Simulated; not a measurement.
Relaxation of CH5AlF2 (9 atoms, charge 0, multiplicity 1), to a largest force component of 0.03 eV/Å in at most 50 steps.

These are results of RKS B3LYP-D4/6-31G*, not measurements.

```xyz
9
Properties=species:S:1:pos:R:3:forces:R:3
Al -0.018 0.601 -0.419 -0.07 0.34 0.21
H 0.105 0.032 2.280 0.14 -1.38 0.52
C 1.722 0.027 -1.049 0.01 -0.02 0.04
H 1.781 -1.062 -1.144 -0.01 -0.02 0.01
H 1.921 0.450 -2.041 0.03 0.03 -0.03
H 2.523 0.360 -0.379 -0.03 0.01 -0.03
F -1.402 -0.249 -0.737 0.03 0.03 0.00
F -0.218 2.041 0.413 0.01 -0.24 -0.38
H 0.048 0.698 2.038 -0.11 1.25 -0.33
```

Problem. Where does it end, and by what steps?

Solution. The forces met the threshold. After 10 steps the energy has fallen by 0.066 eV; H2 moved furthest, 0.34 Å.

| step | energy less start (eV) | largest force component (eV/Å) | accepted |
| --- | --- | --- | --- |
| 0 | 0.0000 | 1.384 | yes |
| 1 | -0.0480 | 0.606 | yes |
| 2 | -0.0496 | 0.488 | yes |
| 3 | -0.0566 | 0.446 | yes |
| 4 | -0.0585 | 0.396 | yes |
| 5 | -0.0621 | 0.169 | yes |
| 6 | -0.0640 | 0.064 | yes |
| 7 | -0.0647 | 0.103 | yes |
| 8 | -0.0653 | 0.104 | yes |
| 9 | -0.0657 | 0.067 | yes |
| 10 | -0.0659 | 0.026 | yes |

```xyz
9
Properties=species:S:1:pos:R:3
Al -0.066 0.694 -0.460
H 0.285 -0.165 2.062
C 1.688 0.043 -0.967
H 1.735 -1.051 -0.937
H 1.937 0.353 -1.990
H 2.466 0.441 -0.307
F -1.439 -0.195 -0.715
F -0.299 2.212 0.163
H 0.154 0.567 2.112
```

Time of the run: 34 s on 1 thread of Arm Neoverse V1, on a shared host, peak memory 0.14 GiB.
